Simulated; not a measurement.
Reactions of `CCCCCCCCCCCC`.

Calculated with an electronic-structure code (gas phase, PBE0-D4/def2-TZVP geometries, no zero-point term in ΔE). CCSD(T)/CBS is the MP2 limit (def2-TZVPP, def2-QZVPP) plus CCSD(T) − MP2 in def2-TZVPP, frozen cores. This one scheme is used for every species. Each species was taken in one conformer, which may not be the lowest.

**Question.** Order these by ΔE at CCSD(T)/CBS, lowest first. (Best estimate.)
A. `CCCCCCCCCCCC` + `CC#CCC` → `CCC#CCCCCC` + `CCCCCCCC`
B. `CCCCCCCCCCCC` + `C=CC(=O)O` → `C=CC(=O)OCCCC` + `CCCCCCCC`
C. `CCCCCCCCCCCC` + `COC(=O)O` → `CCCOC(=O)OC` + `CCCCCCCCC`
D. `CCCCCCCCCCCC` + `O=CO` → `CCCCC(=O)O` + `CCCCCCCC`
E. `CCCCCCCCCCCC` + HCl → `CCCCCCCCCl` + `CCCC`

**Answer.** D (-38.0 kJ/mol), A (-7.7 kJ/mol), E (+8.8 kJ/mol), B (+24.9 kJ/mol), C (+36.0 kJ/mol).

Largest T1 diagnostic: 0.016, for `O=CO`.

Wall-clock times of runs on species here: CCSD(T)/def2-QZVPP single point (2 runs), 0.95 s to 8 min each. They ran on 2 threads of AMD EPYC (where recorded). Some shared hosts; development build.
